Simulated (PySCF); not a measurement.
The bridging unit E of a benzo-fused heterole is swapped. Gas-phase values, no solvent. Strings in code marks are SMILES.

The hole reorganisation energy (four-point) from two functionals at the same geometries (PBE0-D3(BJ)/def2-SVP), both in PySCF: PBE-D3(BJ)/def2-TZVP and ωB97X-D3(BJ)/def2-TZVP. 

```tsv
species	PBE-D3(BJ)/def2-TZVP (eV)
E = O (`c1ccc2occc2c1`)	0.294
E = [Se] (`c1ccc2[se]ccc2c1`)	0.131
E = N(C) (`c1ccc2n(ccc2c1)C`)	0.254
E = B(C) (`c12ccccc1B(C)C=C2`)	0.293
```

Q: What does ωB97X-D3(BJ)/def2-TZVP give for each?

A: 
- E = O (`c1ccc2occc2c1`): 0.392
- E = [Se] (`c1ccc2[se]ccc2c1`): 0.196
- E = N(C) (`c1ccc2n(ccc2c1)C`): 0.383
- E = B(C) (`c12ccccc1B(C)C=C2`): 0.370
Over these rows, drawn at random from the members with no instability flagged (it was tested for open shells, ions and some series alone), PBE minus ωB97X-D3(BJ): mean -0.093 eV, from -0.129 eV to -0.066 eV.
